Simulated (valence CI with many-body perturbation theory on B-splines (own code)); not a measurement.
**Questions on Md XX**

Calculated by configuration interaction combined with many-body perturbation theory (CI+MBPT): four valence electrons over a frozen Dirac-Fock core [Xe] 4f14 5d10, a basis of 8 s, 8 p, 9 d, 9 f, 6 g, 3 h, 2 i functions for each j, with the one-electron correlation potential Σ1 (screened to all orders), the two-electron term Σ2, the three-electron term Σ3, Breit, model QED; selected single and double excitations, second order for the rest (own B-spline code, finite nucleus).

No measured levels were compared; by estimate terms of the open shell hold to a few per cent of their energy, and close levels can change places; configurations with another count of f electrons can be misplaced by thousands of cm⁻¹. Core correlation moves these levels by up to 26000 cm⁻¹, and in measured spectra 5 to 20 % of such shifts remained as error; rates that hang on mixing are uncertain with them.

Levels are named by their leading jj configuration (3d3/2^4 stands for four electrons in 3d with j = 3/2), which in mixed levels can hold well under half, so a name can repeat and another be missing.

Rates and lifetimes use the calculated energies. Strong lines usually hold to 10 to 20 %, long lifetimes can be off by a factor of two.

(1) What is the ground level?

(2) What is the ionisation energy?

(3) Name the longest-lived excited levels whose lifetime is computed, and their main decay.

(4) Where does the other parity begin?

(5) Among levels below 249150 cm⁻¹, which E1 lines absorb most strongly from the ground level?

Answers

(1) (5f5/2^2 6s^2) J=4, composition 82 % 5f2.6s2 3H + 15 % 5f2.6s2 1G, g = 0.835.

(2) 398.03 eV; NIST lists 412 ± 21 eV (theoretical).

(3) (5f5/2^2 6s^2) J=2 at 10297 cm⁻¹ lives 1410 s, mostly by E2 to (5f5/2^2 6s^2) J=4; (5f5/2^2 6s^2) J=0 at 40583 cm⁻¹ lives 1.63 s, mostly by E2 to (5f5/2^2 6s^2) J=2; (5f5/2^2 5f7/2 6s) J=8 at 208040 cm⁻¹ lives 27.8 ms, mostly by M1 to (5f5/2^2 5f7/2 6s) J=7.

(4) At (5f5/2^3 6s) J=4, 158390 cm⁻¹.

(5) to (5f5/2^2 6s 6p1/2) J=4 at 42.27 nm, f = 0.0101; to (5f5/2^2 5f7/2 6s) J=4 at 43.35 nm, f = 0.00192; to (5f5/2 5f7/2^2 6s) J=5 at 40.88 nm, f = 0.00188.

The calculation behind this took 7.3 min of wall time on one thread of Arm Neoverse V1. The host was shared with other jobs, which can slow a run.
